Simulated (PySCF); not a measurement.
# C4H11OSi: g tensor and hyperfine couplings

Compound: C₄H₁₁OSi (doublet state).
Cartesian coordinates in Å at the GFN2-xTB level; atoms count from 1:
```
atom  x, y, z in Å
C1     2.374    0.539   -0.826
O2     1.235   -0.156   -0.908
Si3   -0.171   -0.136   -0.049
C4    -1.184   -1.480   -0.923
C5     0.153   -0.553    1.787
C6    -1.004    1.580   -0.150
H7     2.504    1.295   -0.076
H8     3.132    0.304   -1.545
H9    -1.340   -1.243   -1.971
H10   -0.691   -2.445   -0.875
H11   -2.159   -1.584   -0.461
H12    0.632   -1.523    1.891
H13   -0.767   -0.579    2.361
H14    0.805    0.183    2.250
H15   -0.373    2.352    0.282
H16   -1.204    1.863   -1.180
H17   -1.950    1.596    0.383
```

The hyperfine couplings belong to this conformer and change with its torsions.

The species is `C[Si](C)(C)O[CH2]` [radical].

Method: UKS B3LYP, pcH-1 on C H O Si, non-relativistic, mean-field spin-orbit, GIAO in PySCF. Isolated species at its GFN2-xTB geometry (one conformer only). GFN2-xTB frequencies show an imaginary mode (100i cm⁻¹), so this geometry is no minimum at that level. Couplings are sensitive to structure, and on GFN2-xTB geometries they can be far from those on DFT ones. The SCF solution wasn't tested for stability.

| Property | Result |
| --- | --- |
| g1, g2, g3 | 2.00214, 2.00354, 2.00413 |
| g_iso | 2.00327 |
| Form of g | rhombic: the two nearest values differ by 30 % of g3 − g1 |
| ⟨S²⟩ | 0.7535 (exact 0.7500) |
| α and β electrons | 29, 28 |
| HOMO–LUMO gap, α and β orbitals | 5.46, 7.25 eV |

Isotropic coupling and dipolar principal values T1 to T3, in MHz:

| atom | isotope | a_iso | of which spin–orbit | T1 | T2 | T3 | Mulliken spin population |
| --- | --- | --- | --- | --- | --- | --- | --- |
| C1 | 13C | 84.2 | 0.0 | -79.9 | -78.0 | 158.0 | 0.97 |
| O2 | 17O | -14.6 | 0.0 | -58.2 | 28.3 | 29.9 | 0.10 |
| Si3 | 29Si | 2.6 | 0.0 | -1.4 | 0.1 | 1.2 | 0.01 |
| C4 | 13C | -1.3 | 0.0 | -0.4 | -0.1 | 0.5 | 0.00 |
| C5 | 13C | 2.7 | 0.0 | -0.9 | -0.3 | 1.2 | 0.01 |
| C6 | 13C | 2.6 | 0.0 | -0.9 | -0.3 | 1.3 | 0.01 |
| H7 | 1H | -64.5 | 0.0 | -38.2 | 0.4 | 37.8 | -0.04 |
| H8 | 1H | -65.8 | 0.0 | -38.0 | 0.3 | 37.8 | -0.05 |
| H9 | 1H | 0.8 | 0.0 | -1.3 | -1.2 | 2.5 | 0.00 |
| H10 | 1H | 0.8 | 0.0 | -1.3 | -1.2 | 2.5 | 0.00 |
| H11 | 1H | -0.8 | 0.0 | -0.8 | -0.7 | 1.5 | 0.00 |
| H12 | 1H | -0.3 | 0.0 | -1.6 | -1.3 | 2.9 | 0.00 |
| H13 | 1H | -0.4 | 0.0 | -1.1 | -0.8 | 1.9 | 0.00 |
| H14 | 1H | 0.1 | 0.0 | -1.9 | -1.4 | 3.4 | 0.00 |
| H15 | 1H | 0.1 | 0.0 | -1.9 | -1.4 | 3.4 | 0.00 |
| H16 | 1H | -0.3 | 0.0 | -1.6 | -1.3 | 2.9 | 0.00 |
| H17 | 1H | -0.4 | 0.0 | -1.1 | -0.8 | 1.9 | 0.00 |

The largest Mulliken spin populations are on C1 (+0.97) and O2 (+0.10). C1 is the only atom above +0.15. The angles at C1 add up to 360.0°, so it is planar; its axial dipolar tensor and the negative couplings of its protons fit spin in a p orbital normal to that plane.

Axes: g3 points within 9° of the C1–H8 bond.

Under fast tumbling the dipolar parts average out, and these isotropic splittings remain: 1 × 1H (H8, I = 1/2, 2 lines) with 2.35 mT and 1 × 1H (H7, I = 1/2, 2 lines) with 2.30 mT.

H7 and H8 aren't averaged: C1 is flat or nearly so (angle sum 360°), and its turn about the short C1–O2 bond (1.34 Å) is taken as slow.

The 17O coupling of O2 (-14.6 MHz) shows only in satellite lines or after enrichment, since that isotope makes up about 0.038 % of natural oxygen.

The 13C coupling of C1 (84.2 MHz) shows only in satellite lines or after enrichment, since that isotope makes up about 1.07 % of natural carbon.

The spin density at the nucleus, in bohr⁻³, is negative for H8 (-0.0147), H7 (-0.0144) and Si3 (-0.0029), for instance. A restricted open-shell determinant has no negative spin density anywhere; here it arises because α and β orbitals differ (spin polarisation).

On one thread, Arm Neoverse V2 (aarch64), shared host with 192 logical CPUs at a one-minute load of 29, this took 59 s (with the writing of density and orbital grids) and 1.0 GiB of memory at its peak.
